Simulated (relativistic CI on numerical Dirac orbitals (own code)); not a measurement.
Method of calculation: Dirac-Coulomb-Breit CI, KLI orbitals optimised for each configuration, QED by a radiative potential, unscaled Slater integrals (own radial code, finite nucleus).

The strongest absorption lines from the ground level of an ion, among the configurations computed and to levels below about 243 eV (vacuum wavelength in Å, gf): 59.264 (13), 59.431 (1.7), 60.182 (7.2), 62.064 (0.73), 66.419 (0.72), 74.631 (1.2), 74.689 (0.94), 76.338 (1.1).

(1) Which ion is it?
A. No³¹⁺
B. Hs³⁷⁺
C. No²⁹⁺
D. Db³⁴⁺

Results:

(1) A. No³¹⁺ has 71 electrons and the ground level 5s2 5p6 5d3 4F_3/2; the strongest line goes to 5s2 5p6 5d2 5f 2F°_5/2. The pattern of lines fixes the number of electrons, and along that sequence the line energies rise steadily with the charge (about as its square where n changes within one kind of shell, about linearly where n is kept but much faster in heavy ions where fine structure, which grows about as Z⁴, sets the gap, and irregularly where shells cross), which fixes Z. Configurations outside the model, such as inner-shell arrays, can give stronger lines. At this charge energies of transitions that change n are usually good to better than 1 %, and those within a shell (Δn = 0) to a few per cent. Terms inside the open d or f shell come out 10 to 20 % too wide with unscaled integrals.

LS names give the leading component of a level, which can be under half, so a name can repeat, a term be missing and a line seem to break the LS rules.

The run behind this took 2.7 s of wall time on one thread of Arm Neoverse V2. The host was shared with other jobs, which can slow a run.
